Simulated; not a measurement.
Values are calculated unless marked as measured or tabulated.
All-electron atom: K III in [Ne] 3s2 3p5.

Level of theory: scalar-relativistic Kohn-Sham, PBE, spin-polarised, spherical densities, finite nucleus; open shells are filled with parallel spins first; Fermi nuclear charge, rms radius 3.4349 fm (a radial shooting solver on a logarithmic mesh with Libxc functionals).

Energy parts (eV):
part                      energy
total                 -16347.650
kinetic                16446.954
electron-nucleus      -38537.147
Hartree                 6633.461
exchange-correlation    -890.918

Orbitals (lengths in bohr, moments of r in powers of bohr; r(max) is where P^2 peaks):
orbital  occ.  eigenvalue (eV)      <r^4>      <r>   r(max)     <r^2>
1s up       1        -3546.273  0.0002014  0.08105  0.05302  0.008837
1s down     1        -3546.018  0.0002013  0.08105  0.05302  0.008836
2s up       1        -376.8235    0.05649   0.3874   0.3180    0.1780
2s down     1        -376.6067    0.05637   0.3874   0.3181    0.1779
2p up       3        -303.6585    0.04859   0.3503   0.2625    0.1521
2p down     3        -303.3416    0.04847   0.3502   0.2626    0.1521
3s up       1         -56.9228      4.905    1.232    1.065     1.746
3s down     1         -55.6291      5.000    1.236    1.066     1.759
3p up       3         -39.7782      7.835    1.350    1.130     2.136
3p down     2         -38.5599      8.131    1.359    1.132     2.168
3d up       0         -15.8020      37.00    1.836    1.328     4.190
3d down     0         -14.9090      42.67    1.893    1.350     4.477
4s up       0         -14.0425      232.1    3.335    3.019     12.53

The highest occupied level is 3p down at -38.560 eV. For comparison, the ionisation energy in NIST's Atomic Spectra Database is 45.803 eV (semi-empirical). In exact Kohn-Sham theory the highest level is minus the ionisation energy, but local and semilocal functionals leave it too shallow, through self-interaction and a potential that decays too fast; potentials with the right tail come closer. The spin density at the nucleus is -0.0372 e/bohr^3 (1s -0.2141, 2s 0.0879, 3s 0.0890). Spin moment in Bohr magnetons: 1. The density falls to 0.001 e/bohr^3 at r = 3.09 bohr. The electron density at the nucleus is 5215 e/bohr^3 (large components only).

The calculation behind this took 0.18 s of wall time on one thread (processor not recorded).
